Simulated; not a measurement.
Values are calculated unless marked as measured or tabulated.
The roentgenium ion Rg11+ is in [Rn] 5f14. Level of theory: Dirac Kohn-Sham, BLYP, spin-unpolarised, spherical densities, finite nucleus; Fermi nuclear charge, rms radius of each element as measured or else 0.836 A^(1/3) + 0.57 fm (a radial shooting solver on a logarithmic mesh with Libxc functionals). Sub-shells are occupied by j as written (lower j first in brackets). One electron is removed from 6p1/2, 5f7/2, 5f5/2, 6p3/2 in turn, with full relaxation. Which removal costs least, and what does each cost?

Answer. 6p3/2 216.34 eV; 5f7/2 241.31 eV; 5f5/2 247.51 eV; 6p1/2 263.40 eV. The 6p3/2 electron leaves first.

Timing: 5 timed runs behind this took 0.25 to 0.26 s of wall time each (median 0.25 s), on one thread (processor not recorded).
